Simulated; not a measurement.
Results of a calculation; reference values are marked as such.
Ho V, 63 electrons, occupied as [Xe] 4f9.

Level of theory: Dirac Kohn-Sham, BLYP, spin-unpolarised, spherical densities, finite nucleus; open shells fill j = l - 1/2 first; Fermi nuclear charge, rms radius 5.2022 fm (a radial shooting solver on a logarithmic mesh with Libxc functionals).

Energy parts (hartree):
part                       energy
total                 -12624.9471
kinetic                13890.0648
electron-nucleus      -31058.0198
Hartree                 4813.7741
exchange-correlation    -270.7662

Orbitals (lengths in bohr, moments of r in powers of bohr):
| orbital | occ. | eigenvalue (hartree) | <r^2> |
|---|---|---|---|
| 1s1/2 | 2 | -2038.963 | 0.0005883 |
| 2s1/2 | 2 | -342.5426 | 0.009111 |
| 2p1/2 | 2 | -326.1661 | 0.006581 |
| 2p3/2 | 4 | -294.6683 | 0.007804 |
| 3s1/2 | 2 | -78.09826 | 0.06031 |
| 3p1/2 | 2 | -70.92351 | 0.05590 |
| 3p3/2 | 4 | -64.34723 | 0.06279 |
| 3d3/2 | 4 | -52.02505 | 0.04963 |
| 3d5/2 | 6 | -50.58856 | 0.05154 |
| 4s1/2 | 2 | -17.03502 | 0.3027 |
| 4p1/2 | 2 | -14.18212 | 0.3162 |
| 4p3/2 | 4 | -12.69482 | 0.3537 |
| 4d3/2 | 4 | -7.98917 | 0.3982 |
| 4d5/2 | 6 | -7.71732 | 0.4127 |
| 4f5/2 | 6 | -2.05200 | 0.6943 |
| 4f7/2 | 3 | -2.01096 | 0.7129 |
| 5s1/2 | 2 | -3.55958 | 1.684 |
| 5p1/2 | 2 | -2.73570 | 2.050 |
| 5p3/2 | 4 | -2.51367 | 2.312 |

The highest occupied level is 4f7/2 at -54.721 eV. The electron density at the nucleus is 8.057e+05 e/bohr^3.

Time and hardware: the calculation behind this needed 0.19 s (wall time) on one thread (processor not recorded).
